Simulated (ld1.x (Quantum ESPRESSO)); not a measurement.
# Logarithmic derivatives: thorium, TM

```
Element                 : Th (Z = 90)
Generator               : ld1.x (Quantum ESPRESSO) 7.5
Type                    : norm-conserving Troullier–Martins (Kleinman–Bylander form)
Functional              : LDA (PZ)
Relativity              : scalar-relativistic
Frozen core             : [Xe] 4f14 5d10
Valence charge          : 12
Reference configuration : 5f0 6s2 6p6 6d2 7s2 7p0
Partial waves           : 6s (bound): rc 1.75 bohr; 6d (bound): rc 3.45 bohr; 5f (bound, empty): rc 1.15 bohr; 6p (bound): rc 1.95 bohr
Local potential         : the p channel
Core correction         : Bessel-smoothed model core, default radius (core density twice the valence density)
```

Occupied shells without a wave of their own: 7s. They enter only through the test configuration that unscreens the potential, and ld1.x also counts them in the model core charge.

The phase is arctan(r·u′/u) with u = r·R(r), unwrapped; energies in Ry, scanned from -5 to 5 Ry. A pole is an energy at which the radial function vanishes at the test radius. The pseudo phase is shifted by a multiple of π to meet the all-electron one at the reference energy, and phase errors are pseudo minus all-electron; the curves can meet again beyond the range given. Levels narrower than the energy grid can be missing from the lists of poles.

Problem. For each channel, where are the poles, and over which energies does the pseudopotential scatter like the atom?

Solution.

```csv
channel,radius (bohr),reference energy (Ry),"poles, all-electron","poles, pseudo",unbroken range about the reference energy with phases within 0.05 rad,phase error 1 Ry above the reference energy (rad)
s,3.74,-3.39,"-3.38, 0.87","-3.38, 0.79, 4.97",below -0.5,-0.000
p,3.74,-1.73,"-1.67, 2.01","-1.67, 1.93",below 0.2,-0.001
d,3.74,-0.24,"0.20, 3.85","0.19, 3.55",below 1.3,-0.006
f,3.74,-0.29,"-0.24, 2.39","-0.24, 2.47",below 0.9,+0.016
```

ld1.x takes every shell without a wave as core, so the model core holds the 7s electrons as well and exchange and correlation see them twice. This cancels in the reference configuration, but the file is broken for other ones, and its errors say nothing about a proper core correction.

Phases in the d channel:

| E (Ry) | all-electron | pseudo |
| --- | --- | --- |
| -5.00 | 1.448 | 1.448 |
| -4.74 | 1.445 | 1.445 |
| -4.48 | 1.441 | 1.441 |
| -4.22 | 1.437 | 1.437 |
| -3.96 | 1.432 | 1.432 |
| -3.70 | 1.427 | 1.427 |
| -3.44 | 1.421 | 1.421 |
| -3.18 | 1.414 | 1.414 |
| -2.92 | 1.407 | 1.407 |
| -2.66 | 1.398 | 1.397 |
| -2.40 | 1.387 | 1.387 |
| -2.14 | 1.374 | 1.374 |
| -1.88 | 1.357 | 1.357 |
| -1.62 | 1.336 | 1.335 |
| -1.36 | 1.305 | 1.305 |
| -1.10 | 1.257 | 1.257 |
| -0.84 | 1.168 | 1.167 |
| -0.58 | 0.925 | 0.924 |
| -0.32 | -0.356 | -0.356 |
| -0.06 | -1.363 | -1.364 |
| 0.20 | -1.573 | -1.574 |
| 0.46 | -1.672 | -1.675 |
| 0.72 | -1.751 | -1.757 |
| 0.98 | -1.840 | -1.852 |
| 1.24 | -1.978 | -2.010 |
| 1.50 | -2.277 | -2.392 |
| 1.76 | -3.114 | -3.434 |
| 2.02 | -4.028 | -4.181 |
| 2.28 | -4.357 | -4.429 |
| 2.54 | -4.497 | -4.542 |
| 2.80 | -4.573 | -4.607 |
| 3.06 | -4.623 | -4.652 |
| 3.32 | -4.659 | -4.686 |
| 3.58 | -4.687 | -4.715 |
| 3.84 | -4.712 | -4.742 |
| 4.10 | -4.734 | -4.768 |
| 4.36 | -4.755 | -4.797 |
| 4.62 | -4.778 | -4.832 |
| 4.88 | -4.803 | -4.879 |

The calculation behind this took 4.2 s on one thread (processor not recorded).
